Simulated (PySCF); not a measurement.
Here is a job for PySCF.
```python
from pyscf import gto, scf, cc

mol = gto.M(
    atom='''
O    -0.000000   -0.000000   -1.666869
C    -0.000000   -0.000000   -0.512825
S     0.000000    0.000000    1.025744
''',
    basis='6-31g**',
    charge=0,
    spin=0,
    verbose=4,
)

mf = scf.RHF(mol)
mf.kernel()

mycc = cc.CCSD(mf, frozen=7)
mycc.kernel()
et = mycc.ccsd_t()
print('E(CCSD(T)) = %.10f' % (mycc.e_tot + et))
mf.analyze()
```

### Question
What does this run give for the SCF-reference dipole moment, total energy, coupled-cluster correlation energy (without the perturbative part), T1 diagnostic?

### Answer

The SCF-reference dipole moment is 0.57 D. The total energy is -510.7017 Eh and the coupled-cluster correlation energy (without the perturbative part) comes out as -0.4252 Eh. The T1 diagnostic is 0.020.
